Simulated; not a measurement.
Two members of one family (Series InMe2X), computed with an electronic-structure code in the gas phase; def2 core potentials for In, no spin–orbit coupling. Binding counts from free atoms in the multiplicity of their measured ground term, without zero-point energy. A dash marks a value that wasn't run or was left out as unsound. The structures are stationary points that may keep the symmetry of their start. Remarks come from the PBE and PBE0 runs and from stability tests at other levels; not every state was tested. HOMO above LUMO (over both spins in singlets and doublets, within one spin in higher multiplets; at PBE or PBE0), or a gap under 0.15 eV within one spin, warns that the state may not be the lowest or that an electron is smeared out.

First: InMe2H (singlet, charge 0, r2SCAN-D4/def2-SVP geometry).

Cartesian coordinates in Å:
```
In -0.011 -0.690 -0.482
C 1.806 0.486 -0.272
H 2.145 0.464 0.777
H 1.608 1.540 -0.527
H 2.620 0.114 -0.911
C -1.798 -0.048 0.581
H -2.143 0.917 0.175
H -1.571 0.109 1.647
H -2.618 -0.777 0.495
H -0.037 -2.115 -1.483
```

```csv
level,HOMO (eV),LUMO (eV),gap (eV),vertical IE (eV),binding per atom (eV)
PBE-D4/def2-SVP,-5.98,-1.89,4.09,–,3.37
PBE-D4/def2-TZVP,-6.05,-1.96,4.10,9.01,3.37
PBE0-D4/def2-SVP,-7.15,-1.17,5.99,–,3.35
PBE0-D4/def2-TZVP,-7.19,-1.23,5.96,9.14,3.35
ωB97X-V/def2-TZVP,-9.47,0.49,9.96,–,3.36
```

Remarks: gap within one spin near zero at PBE or PBE0 (+1 doublet).

Second: InMe2Br (singlet, charge 0, r2SCAN-D4/def2-SVP geometry).

```xyz
10

In   -0.151    0.100   -0.418
C    -0.923   -1.793    0.261
H    -1.566   -1.638    1.142
H    -0.096   -2.462    0.543
H    -1.513   -2.252   -0.545
C     1.141    1.649    0.343
H     1.176    2.475   -0.379
H     2.155    1.248    0.490
H     0.764    2.016    1.309
Br   -0.987    0.657   -2.745
```

Estimate the same table for the second.


```tsv
level	HOMO (eV)	LUMO (eV)	gap (eV)	vertical IE (eV)	binding per atom (eV)
PBE-D4/def2-SVP	-5.98	-1.90	4.08	–	3.47
PBE-D4/def2-TZVP	-6.16	-2.01	4.15	8.92	3.47
PBE0-D4/def2-SVP	-7.23	-1.22	6.01	–	3.44
PBE0-D4/def2-TZVP	-7.35	-1.30	6.06	9.24	3.44
ωB97X-V/def2-TZVP	-9.64	0.45	10.09	–	3.45
```

Wall times with 10 atoms in the input: PBE-D4/def2-SVP single point (2 runs), 0.6 to 0.95 s each; PBE0-D4/def2-SVP single point (2 runs), 0.76 to 1.6 s each; PBE-D4/def2-TZVP single point (5 runs), 1.1 to 3.7 s each; PBE0-D4/def2-TZVP single point (6 runs), 1.4 to 9.5 s each; wB97X-V/def2-TZVP single point (2 runs), 5.5 to 8.5 s each; r2SCAN-D4/def2-SVP relaxation (2 runs), 8 to 9.5 s each. They ran on 4 threads of Arm Neoverse V2. Launch command: `dft run in.yaml --threads 4 --pin off --events-out ev --progress --plain --max-ram 3916MiB`. Each time covers all that its run computed. The hosts were shared with other jobs. The program was a development build.
